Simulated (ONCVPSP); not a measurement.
**curium: one change to an ONCV potential, before and after**

```json
{
  "Element": "Cm",
  "Generator": "ONCVPSP 4.0.1",
  "Type": "optimised norm-conserving Vanderbilt (ONCV)",
  "Functional": "PBEsol",
  "Relativity": "scalar-relativistic",
  "Frozen core": "[Xe] 4f14 5d10",
  "Valence charge": "18",
  "Reference configuration": "5f7 6s2 6p6 6d1 7s2",
  "Partial waves": "6s+7s: rc 1.90 bohr, ncon 4, nbas 7, qcut 5.3 1/bohr, 2 projectors; 6p: rc 2.50 bohr, ncon 4, nbas 9, qcut 4.7 1/bohr, 1 projector; 6d: rc 3.20 bohr, ncon 4, nbas 9, qcut 5.6 1/bohr, 1 projector; 5f: rc 1.20 bohr, ncon 4, nbas 8, qcut 10.2 1/bohr, 3 projectors, debl 0.8 Ha",
  "Local potential": "polynomial inside 1.00 bohr (lpopt 5, dvloc0 0 Ha)",
  "Core correction": "Teter function, fcfact 3.25, rcfact 1.25"
}
```

All-electron outer shells of the reference configuration (PBEsol, scalar-relativistic, ld1.x):

```tsv
shell	level (eV)	outermost node (bohr)	outermost maximum (bohr)
5d	-120.98	0.40	0.73
6s	-56.11	0.72	1.23
6p	-25.98	0.82	1.49
5f	-6.81	0.40	0.91
7s	-4.56	1.60	3.23
6d	-2.03	0.98	2.25
```

Change: local potential polynomial inside 1.05 bohr (lpopt 5, dvloc0 6 Ha).

Cutoffs: the cutoffs (Ha) at which the residual kinetic energy of the hardest occupied pseudo-wave falls to 1 and 0.1 mHa per electron; they do not see the model core or the augmentation charge, which bear on the density cutoff. Errors are all-electron minus pseudo energies relative to the spin-unpolarised reference configuration.

Problem. What does the change do?

Solution. The potential gets neither clearly harder nor softer (80 Ha and 180 Ha → 80 Ha and 180 Ha); the bound ghosts move from d, f, p, s to f, p, s; the lowest positive-energy flag moves from none to d at 19.4 eV; of the 3 tests that both files solve, the error grows in 0 and shrinks in 2 by more than 15 % and 0.3 meV (median size 11.9 → 9.4 meV). In the separable form a ghost depends on how the local part lies against the semilocal potential of the channel, so the choice of the local part can create or remove one.

| quantity | base | changed |
| --- | --- | --- |
| cutoff, loose | 80 Ha | 80 Ha |
| cutoff, tight | 180 Ha | 180 Ha |
| bound ghosts | s, p, d, f | s, p, f |
| GHOST(+) flags under 300 eV | none | d at 19.4 eV |
| tests with a reliable result | 3 of 4 | 3 of 4 |
| error for 5f7 6s2 6p6 6d1 7s1, meV [ΔE 7.18 eV] | -4.4 | -4.0 |
| error for 5f7 6s2 6p6 6d1 7s0, meV [ΔE 19.99 eV] | -12 | -9.4 |
| error for 5f6 6s2 6p6 6d2 7s1, meV [ΔE 13.99 eV] | +30 | -18 |
| s: phases at 1.92 bohr within 0.05 rad from the reference energy up to (Ha; the scan ends near 5) | to the end of the scan | to the end of the scan |
| p: phases at 2.53 bohr within 0.05 rad from the reference energy up to (Ha; the scan ends near 5) | 0.2 | 0.6 |
| d: phases at 3.26 bohr within 0.05 rad from the reference energy up to (Ha; the scan ends near 5) | n/a | 0.5 |
| f: phases at 1.22 bohr within 0.05 rad from the reference energy up to (Ha; the scan ends near 5) | to the end of the scan | to the end of the scan |
| rms error of d²Exc/dni dnj with the model core, mHa | 2.13 | 2.13 |

 A true bound ghost makes a file unfit for plane-wave use even where its test errors are small: the radial tests pick states by their node count and pass the ghost by.

Cost: of two timed runs behind this, the shorter took 5.2 s of wall time and the longer 7.9 s, on one thread (processor not recorded).
